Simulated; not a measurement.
# Nudged elastic band run: BClH₅NO

Input file:

```yaml
crystal:
  periodic: [false, false, false]
  atoms:
    - { symbol: B, position_ang: [-0.032685, 0.161143, 0.1213] }
    - { symbol: Cl, position_ang: [0.328613, -0.811067, 1.706257] }
    - { symbol: H, position_ang: [0.94431, 0.266622, -0.591588] }
    - { symbol: O, position_ang: [-1.231437, -0.196474, -0.538135] }
    - { symbol: H, position_ang: [-1.806324, -0.698445, 0.070262] }
    - { symbol: "N", position_ang: [-0.241822, 1.725282, 0.747097] }
    - { symbol: H, position_ang: [-0.539769, 2.359416, -0.006738] }
    - { symbol: H, position_ang: [0.629423, 2.085183, 1.15919] }
    - { symbol: H, position_ang: [-0.965006, 1.732041, 1.480356] }
basis:
  gaussian: { orbitals: "6-31G*" }
hamiltonian:
  xc: pbe
  dispersion: d4
neb:
  order_check: false
  images: 7
  f_tol: 0.05
  max_iterations: 60
  final_atoms:
    - { symbol: B, position_ang: [-0.28053773, 0.4657742, -0.38137765] }
    - { symbol: Cl, position_ang: [0.13737543, 0.29020012, 3.36416751] }
    - { symbol: H, position_ang: [0.71547329, -0.07735814, -0.79423842] }
    - { symbol: O, position_ang: [-1.54893955, 0.0423908, -0.68355155] }
    - { symbol: H, position_ang: [-1.52562403, -0.76275776, -1.2314418] }
    - { symbol: "N", position_ang: [-0.15452392, 1.58058287, 0.52035287] }
    - { symbol: H, position_ang: [-0.9725913, 2.16844314, 0.69677442] }
    - { symbol: H, position_ang: [0.7154323, 2.11206561, 0.53618363] }
    - { symbol: H, position_ang: [-0.0007615, 0.80436016, 2.12113198] }
  initial_path:
    images:
      - { positions_ang: [[-0.032685, 0.161143, 0.1213], [0.328613, -0.811067, 1.706257], [0.94431, 0.266622, -0.591588], [-1.231437, -0.196474, -0.538135], [-1.806324, -0.698445, 0.070262], [-0.241822, 1.725282, 0.747097], [-0.539769, 2.359416, -0.006738], [0.629423, 2.085183, 1.15919], [-0.965006, 1.732041, 1.480356]] }
      - { positions_ang: [[-0.03413233, 0.11856512, 0.08833106], [0.25312134, -0.61204597, 1.82930698], [0.95160023, 0.18948033, -0.6026295], [-1.24336194, -0.1390106, -0.57340092], [-1.80735731, -0.72293622, -0.06158563], [-0.22995435, 1.72804541, 0.70586502], [-0.68283521, 2.3332249, 0.11217748], [0.63056997, 2.11843762, 1.12819908], [-0.75234741, 1.60994041, 1.52173742]] }
      - { positions_ang: [[-0.03557965, 0.07598724, 0.05536211], [0.17762967, -0.41302494, 1.95235696], [0.95889047, 0.11233866, -0.61367099], [-1.25528687, -0.08154719, -0.60866684], [-1.80839061, -0.74742744, -0.19343326], [-0.21808671, 1.73080882, 0.66463304], [-0.82590141, 2.3070338, 0.23109296], [0.63171693, 2.15169224, 1.09720816], [-0.53968881, 1.48783982, 1.56311885]] }
      - { positions_ang: [[-0.03702698, 0.03340936, 0.02239317], [0.10213801, -0.21400391, 2.07540695], [0.9661807, 0.03519698, -0.62471249], [-1.26721181, -0.02408379, -0.64393276], [-1.80942392, -0.77191866, -0.32528089], [-0.20621906, 1.73357223, 0.62340106], [-0.96896762, 2.2808427, 0.35000845], [0.6328639, 2.18494686, 1.06621724], [-0.32703022, 1.36573923, 1.60450027]] }
      - { positions_ang: [[-0.03847431, -0.00916853, -0.01057578], [0.02664634, -0.01498288, 2.19845693], [0.97347094, -0.04194469, -0.63575398], [-1.27913674, 0.03337962, -0.67919868], [-1.81045723, -0.79640988, -0.45712852], [-0.19435142, 1.73633564, 0.58216909], [-1.11203382, 2.2546516, 0.46892393], [0.63401086, 2.21820148, 1.03522632], [-0.11437162, 1.24363864, 1.6458817]] }
      - { positions_ang: [[-0.09899016, 0.10956716, -0.10327625], [0.05432861, 0.06131287, 2.48988457], [0.90897153, -0.05079805, -0.67537509], [-1.34658745, 0.03563241, -0.6802869], [-1.73924893, -0.78799685, -0.65070684], [-0.18439454, 1.69739745, 0.56671503], [-1.07717319, 2.23309948, 0.52588655], [0.65436622, 2.19166751, 0.91046565], [-0.08596909, 1.13381902, 1.76469427]] }
      - { positions_ang: [[-0.15950602, 0.22830284, -0.19597671], [0.08201089, 0.13760862, 2.78131222], [0.84447212, -0.05965142, -0.7149962], [-1.41403815, 0.03788521, -0.68137512], [-1.66804063, -0.77958382, -0.84428516], [-0.17443767, 1.65845926, 0.55126098], [-1.04231256, 2.21154737, 0.58284917], [0.67472158, 2.16513355, 0.78570498], [-0.05756656, 1.0239994, 1.88350684]] }
      - { positions_ang: [[-0.22002187, 0.34703852, -0.28867718], [0.10969316, 0.21390437, 3.07273987], [0.7799727, -0.06850478, -0.75461731], [-1.48148885, 0.04013801, -0.68246333], [-1.59683233, -0.77117079, -1.03786348], [-0.16448079, 1.61952106, 0.53580692], [-1.00745193, 2.18999525, 0.6398118], [0.69507694, 2.13859958, 0.66094431], [-0.02916403, 0.91417978, 2.00231941]] }
      - { positions_ang: [[-0.28053773, 0.4657742, -0.38137765], [0.13737543, 0.29020012, 3.36416751], [0.71547329, -0.07735814, -0.79423842], [-1.54893955, 0.0423908, -0.68355155], [-1.52562403, -0.76275776, -1.2314418], [-0.15452392, 1.58058287, 0.52035287], [-0.9725913, 2.16844314, 0.69677442], [0.7154323, 2.11206561, 0.53618363], [-0.0007615, 0.80436016, 2.12113198]] }
```

Run as:

```bash
$ dft run input.yaml --threads 1 --pin off --max-ram 2048MiB --backend cpu --events-out ev --progress --plain --runs-dir out
```

Output, in part (warnings, iteration lines, the closing report on the highest movable image, with atoms numbered from 0):

```
NEB end point (image 0): max|allowed force component| = 1.128e-2 eV/Å (the criterion of neb.relax_end_points is 1.000e-2)
NEB end point (image 8): max|allowed force component| = 2.008e-2 eV/Å (the criterion of neb.relax_end_points is 1.000e-2)
NEB iter   1: max|band force component| = 6.767e0 eV/Å  barrier→ = 3.8895 eV  barrier← = 3.5198 eV  Δτ_max = 0.2000 Å  (240 SCF iters)
NEB iter   2: max|band force component| = 2.883e0 eV/Å  barrier→ = 2.1095 eV  barrier← = 1.7397 eV  Δτ_max = 0.2000 Å  (228 SCF iters)
NEB iter   3: max|band force component| = 1.951e0 eV/Å  barrier→ = 1.0639 eV  barrier← = 0.6942 eV  Δτ_max = 0.1962 Å  (206 SCF iters)
NEB iter   4: max|band force component| = 1.554e0 eV/Å  barrier→ = 0.7645 eV  barrier← = 0.3948 eV  Δτ_max = 0.1974 Å  (206 SCF iters)
NEB iter   5: max|band force component| = 8.599e-1 eV/Å  barrier→ = 0.8057 eV  barrier← = 0.4359 eV  Δτ_max = 0.1963 Å  (203 SCF iters)
NEB iter   6: max|band force component| = 1.330e0 eV/Å  barrier→ = 0.9255 eV  barrier← = 0.5557 eV  Δτ_max = 0.0999 Å  (201 SCF iters)
NEB iter   7: max|band force component| = 4.894e-1 eV/Å  barrier→ = 0.8679 eV  barrier← = 0.4981 eV  CI = image 5  Δτ_max = 0.1252 Å  (200 SCF iters)
NEB iter   8: max|band force component| = 7.426e-1 eV/Å  barrier→ = 0.8158 eV  barrier← = 0.4461 eV  CI = image 5  Δτ_max = 0.0626 Å  (209 SCF iters)
NEB iter   9: max|band force component| = 3.039e-1 eV/Å  barrier→ = 0.7838 eV  barrier← = 0.4140 eV  CI = image 5  Δτ_max = 0.1218 Å  (205 SCF iters)
NEB iter  10: max|band force component| = 3.115e-1 eV/Å  barrier→ = 0.7594 eV  barrier← = 0.3896 eV  CI = image 5  Δτ_max = 0.0621 Å  (197 SCF iters)
NEB iter  11: max|band force component| = 2.998e-1 eV/Å  barrier→ = 0.7573 eV  barrier← = 0.3876 eV  CI = image 5  Δτ_max = 0.0623 Å  (203 SCF iters)
NEB iter  12: max|band force component| = 1.318e-1 eV/Å  barrier→ = 0.7573 eV  barrier← = 0.3875 eV  CI = image 5  Δτ_max = 0.1229 Å  (207 SCF iters)
NEB iter  13: max|band force component| = 1.640e-1 eV/Å  barrier→ = 0.7571 eV  barrier← = 0.3874 eV  CI = image 5  Δτ_max = 0.0620 Å  (189 SCF iters)
NEB iter  14: max|band force component| = 1.528e-1 eV/Å  barrier→ = 0.7571 eV  barrier← = 0.3873 eV  CI = image 5  Δτ_max = 0.0311 Å  (180 SCF iters)
NEB iter  15: max|band force component| = 8.797e-2 eV/Å  barrier→ = 0.7571 eV  barrier← = 0.3873 eV  CI = image 5  Δτ_max = 0.0311 Å  (182 SCF iters)
NEB iter  16: max|band force component| = 5.604e-2 eV/Å  barrier→ = 0.7571 eV  barrier← = 0.3873 eV  CI = image 5  Δτ_max = 0.0311 Å  (179 SCF iters)
NEB iter  17: max|band force component| = 5.393e-2 eV/Å  barrier→ = 0.7571 eV  barrier← = 0.3873 eV  CI = image 5  Δτ_max = 0.0311 Å  (174 SCF iters)
NEB iter  18: max|band force component| = 3.583e-2 eV/Å  barrier→ = 0.7571 eV  barrier← = 0.3873 eV  CI = image 5  Δτ_max = 0.0000 Å  (362 SCF iters)
Total energy: -16808.60015502 eV, -617.7046624187 hartree
Atom 0 at    -0.214016     0.382802    -0.081917 Å, force     0.000246    -0.000051    -0.000319 eV/Å
Atom 1 at     0.012794    -0.293140     2.566241 Å, force     0.000096    -0.000337     0.000330 eV/Å
Atom 2 at     0.812191    -0.148758    -0.397199 Å, force    -0.000523     0.000050     0.000011 eV/Å
Atom 3 at    -1.463447     0.048302    -0.492679 Å, force     0.000108     0.000375     0.000301 eV/Å
Atom 4 at    -1.482223    -0.847429    -0.879874 Å, force     0.000034    -0.000240    -0.000156 eV/Å
Atom 5 at    -0.157423     1.723512     0.651992 Å, force     0.000593     0.000091    -0.000149 eV/Å
Atom 6 at    -1.022823     2.275174     0.600393 Å, force    -0.000203    -0.000134    -0.000317 eV/Å
Atom 7 at     0.665581     2.308054     0.471577 Å, force    -0.000244     0.000051     0.000160 eV/Å
Atom 8 at    -0.065330     1.175184     1.709466 Å, force    -0.000106     0.000195     0.000140 eV/Å
Dipole moment:    -0.088944     0.780648    -1.092315 e Å
```

The forces met the threshold. A vibrational analysis at the climbing image gives one clearly imaginary mode, 432i cm⁻¹: a first-order saddle point. The orbitals stay closed-shell, which can raise the energy where a bond breaks towards radicals; this wasn't checked here.

Final band (atoms are numbered from 1 in the order of the input):

```
image  path coordinate (Å)  energy (kcal/mol)  B1–Cl2 (Å)  N6–H9 (Å)  Cl2–H9 (Å)
    0                 0.00                0.0        1.89       1.03        2.86
    1                 0.69                0.0        1.91       1.03        2.91
    2                 1.37                0.0        1.92       1.03        2.74
    3                 2.06                0.9        1.92       1.03        2.59
    4                 2.74                6.3        2.11       1.04        2.10
    5                 3.43               17.5        2.74       1.19        1.70
    6                 3.95               11.1        3.11       1.66        1.38
    7                 4.46                8.9        3.50       1.80        1.35
    8                 4.98                8.5        3.77       1.79        1.35
```

The run took 3.9 min on 1 thread of Arm Neoverse V2, on a shared host, peak memory 0.12 GiB.
